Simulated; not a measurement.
Md II, configuration [Rn] 5f14 (not the ground configuration).

Calculated with a radial shooting solver on a logarithmic mesh with Libxc functionals: scalar-relativistic Kohn-Sham, LDA (Slater exchange, Perdew-Wang correlation), spin-polarised, spherical densities, point nucleus.

Energy parts (eV):
part                       energy
total                  -969720.63
kinetic                1198769.04
electron-nucleus      -2509654.55
Hartree                 355988.35
exchange-correlation    -14823.47

Orbitals (lengths in bohr, moments of r in powers of bohr):
| orbital | occ. | eigenvalue (eV) | <r^2> |
|---|---|---|---|
| 1s | 2 | -146587.0 | 0.0001978 |
| 2s | 2 | -28441.58 | 0.002920 |
| 2p | 6 | -22690.71 | 0.002776 |
| 3s | 2 | -7385.255 | 0.01878 |
| 3p | 6 | -5824.784 | 0.02107 |
| 3d | 10 | -4676.387 | 0.01771 |
| 4s | 2 | -1977.406 | 0.08503 |
| 4p | 6 | -1470.601 | 0.1025 |
| 4d | 10 | -1033.325 | 0.1107 |
| 4f | 14 | -593.5522 | 0.1041 |
| 5s | 2 | -456.2407 | 0.3442 |
| 5p | 6 | -292.8629 | 0.4486 |
| 5d | 10 | -142.3717 | 0.6063 |
| 6s | 2 | -64.3179 | 1.712 |
| 6p | 6 | -28.3964 | 2.977 |
| 7s | 0 | -8.3068 | 14.33 |
| 5f | 14 | -7.2223 | 1.691 |
| 6d | 0 | -4.3724 | 14.55 |
| 7p | 0 | -4.1088 | 31.49 |
| 6f | 0 | -0.9049 | 288.7 |

The highest occupied level is 5f at -7.222 eV. The configuration is held as typed, so some empty levels lie below it. Summed over all electrons, <r^2> = 58.11 bohr^2, which gives a Langevin (diamagnetic) susceptibility term of -46 x 10^-6 cm^3/mol. The density falls to 0.001 e/bohr^3 at r = 3.74 bohr.

Run on one thread of a shared host, so times are rough (Arm Neoverse N1): 0.57 s of CPU time, 0.57 s wall, 17 iterations on 2686 mesh points.
